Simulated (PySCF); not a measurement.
Spin-Hamiltonian simulation

Molecule: `COB(CC=C)OC`, C₅H₁₁BO₂.

Geometry:
| atom | x (Å) | y (Å) | z (Å) |
| --- | --- | --- | --- |
| C1 | -2.834 | 0.493 | -0.834 |
| C2 | -1.941 | -0.314 | -0.253 |
| C3 | -1.029 | 0.045 | 0.878 |
| B4 | 0.476 | 0.033 | 0.376 |
| O5 | 1.077 | 1.058 | -0.289 |
| C6 | 0.421 | 2.252 | -0.619 |
| O7 | 1.204 | -1.093 | 0.590 |
| C8 | 2.522 | -1.213 | 0.115 |
| H9 | -3.446 | 0.154 | -1.675 |
| H10 | -2.994 | 1.518 | -0.482 |
| H11 | -1.831 | -1.334 | -0.643 |
| H12 | -1.309 | 1.026 | 1.297 |
| H13 | -1.113 | -0.706 | 1.681 |
| H14 | 0.009 | 2.759 | 0.270 |
| H15 | -0.405 | 2.076 | -1.328 |
| H16 | 1.151 | 2.928 | -1.089 |
| H17 | 3.120 | -0.315 | 0.336 |
| H18 | 2.539 | -1.370 | -0.976 |
| H19 | 2.985 | -2.084 | 0.601 |

Level of theory: couplings computed with B3LYP/pcJ-1 (spin–dipole term only in couplings to heteroatoms), NMR shieldings at KT2/pcSseg-1/GIAO, geometry: PBE0-D3(BJ)/def2-SVP, in PySCF 2.14 (rapidly exchanging positions averaged, no solvent, non-relativistic Hamiltonian, one conformer).

Chemical shifts δ = σref − σ; TMS for 1H, all at this level.

Shifts (ppm): H9 5.01, H10 5.07, H11 5.74, H12/H13 1.78.
Couplings (Hz): H9–H10: 2.7; H9–H11: 11.2; H9–H12, H9–H13: -1.6; H10–H11: 17.9; H10–H12, H10–H13: -2.0; H11–H12, H11–H13: 9.6; H12–H13: -12.3.

The 5-spin Hamiltonian (Zeeman plus full scalar coupling among like nuclei) was diagonalised exactly; lines are Lorentzian, 1.0 Hz wide, and the maxima above 3 % are listed with the tallest set to 100.

Question: Give the 1H peak list of this spin system at 80 MHz.

Answer: 
```
   Hz    ppm  height
485.0  6.062       7
475.6  5.945      15
474.2  5.927      10
467.0  5.838      15
466.5  5.831      15
465.1  5.814      19
457.5  5.719      27
456.2  5.703      30
448.1  5.601      21
447.0  5.588      38
438.0  5.475      22
416.9  5.211      11
415.1  5.189      22
413.5  5.169      40
412.1  5.151      55
410.4  5.129      31
408.2  5.102      30
406.8  5.084      50
405.2  5.065      33
403.7  5.046      20
402.3  5.029      12
398.0  4.975      20
396.2  4.952      45
394.1  4.926      53
392.5  4.906      26
148.4  1.855      63
147.0  1.837     100
145.3  1.817      60
139.2  1.741      58
137.8  1.722      95
136.1  1.701      56
```

Question: And at 700 MHz?

Answer: 
Hz from δ = 0 (height): 4042.4 (13), 4032.8 (26), 4031.2 (15), 4024.5 (16), 4023.2 (17), 4021.6 (28), 4014.9 (29), 4013.3 (18), 4012.1 (16), 4005.2 (16), 4003.7 (30), 3994.1 (14), 3561.2 (16), 3559.1 (33), 3556.5 (37), 3554.5 (18), 3543.2 (15), 3541.2 (31), 3538.6 (34), 3536.6 (16), 3515.4 (18), 3513.8 (35), 3512.4 (29), 3511.2 (32), 3509.6 (17), 3504.2 (18), 3502.7 (33), 3501.2 (28), 3500.0 (30), 3498.4 (16), 1252.6 (63), 1250.8 (100), 1249.0 (63), 1243.0 (63), 1241.2 (99), 1239.4 (62)

Question: Among coupled protons with different shifts, which pair is furthest from first order, and how does the field change that?

Answer: H9 and H10: Δν/J is about 1.8 at 80 MHz (strongly coupled) and 15.6 at 700 MHz (close to first order). J in Hz doesn't depend on the field, while Δν in Hz grows in proportion to it.

Unscaled 3J(H,H) at this level run about 10 % above measured values. Couplings across =CH–CH2 type bonds come from one rotamer and its mirror image, and can be 1–2 Hz further off.

Wall times with 19 atoms in the input: KT2/pcSseg-1 NMR shielding, 60 s; B3LYP/pcJ-1 indirect spin-spin coupling, 2.9 min. They ran on one thread (processor not recorded). The times give a sense of scale, and aren't a controlled comparison.
